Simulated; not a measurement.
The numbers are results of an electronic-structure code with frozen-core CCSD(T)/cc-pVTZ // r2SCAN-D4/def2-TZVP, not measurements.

Input:
```yaml
crystal:
  periodic: [false, false, false]
  atoms:
    - { symbol: Si, position_ang: [1.970712, -1.391858, -0.10439] }
    - { symbol: Ga, position_ang: [0.003747, -0.004685, 0.030407] }
    - { symbol: Si, position_ang: [-2.179834, -0.980986, -0.277696] }
    - { symbol: Si, position_ang: [0.213415, 2.367509, 0.41195] }
    - { symbol: H, position_ang: [2.232094, -1.916056, 1.26852] }
    - { symbol: H, position_ang: [3.187253, -0.651827, -0.537436] }
    - { symbol: H, position_ang: [1.797203, -2.566178, -1.002481] }
    - { symbol: H, position_ang: [-2.537014, -0.834743, -1.719295] }
    - { symbol: H, position_ang: [-3.238802, -0.298408, 0.514974] }
    - { symbol: H, position_ang: [-2.222219, -2.433433, 0.045423] }
    - { symbol: H, position_ang: [1.480498, 2.741106, 1.098023] }
    - { symbol: H, position_ang: [-0.92104, 2.931619, 1.193441] }
    - { symbol: H, position_ang: [0.213987, 3.037941, -0.92144] }
basis:
  gaussian: { orbitals: cc-pVTZ }
correlation:
  method: ccsd_t
```

Output:

```
WARN dft: RAYON_NUM_THREADS=2 ignored (pool sized by the plan → 2); use --threads N
Functional definition: HF
1576 factors; integrals over basis functions are off by at most 8.5e-4 eV
mean field evaluation 1: about -76062.9198 eV, gradient 1.8e1 eV
mean field evaluation 2: about -76063.0577 eV, gradient 1.9e1 eV
mean field evaluation 4: about -76065.3415 eV, gradient 3.4e0 eV
mean field evaluation 8: about -76065.3673 eV, gradient 1.2e-1 eV
mean field evaluation 16: about -76064.8928 eV, gradient 6.7e0 eV
mean field -76065.36741831 eV, -2795.3506936651 hartree, gradient 2.9e-6 eV, S^2 0.000000; 0 other end points of the search recorded, 0 dependent functions left out
24 core orbitals not correlated
reference -76065.36741831 eV, -2795.3506936651 hartree; 17, 17 occupied and 230, 230 virtual orbitals, 1576 factors
second order -14.79046986 eV of doubles, -0.00000000 eV of singles
cycle   1  -16.17789731 eV  change    -1.4e0 eV  update   1.2e-1
cycle   2  -16.85030058 eV  change   -6.7e-1 eV  update   3.7e-2
cycle   3  -16.94231736 eV  change   -9.2e-2 eV  update   1.6e-2
cycle   4  -16.93918632 eV  change    3.1e-3 eV  update   4.5e-3
cycle   5  -16.93636387 eV  change    2.8e-3 eV  update   1.3e-3
cycle   6  -16.93557863 eV  change    7.9e-4 eV  update   4.7e-4
cycle   7  -16.93562135 eV  change   -4.3e-5 eV  update   1.4e-4
cycle   8  -16.93567620 eV  change   -5.5e-5 eV  update   5.8e-5
cycle   9  -16.93567511 eV  change    1.1e-6 eV  update   2.5e-5
perturbative correction -0.67202338 eV, -0.0246964038 hartree
Total energy: -76082.97511681 eV, -2795.9977646498 hartree
```

Cost: about 24 core-minutes (a rough figure).
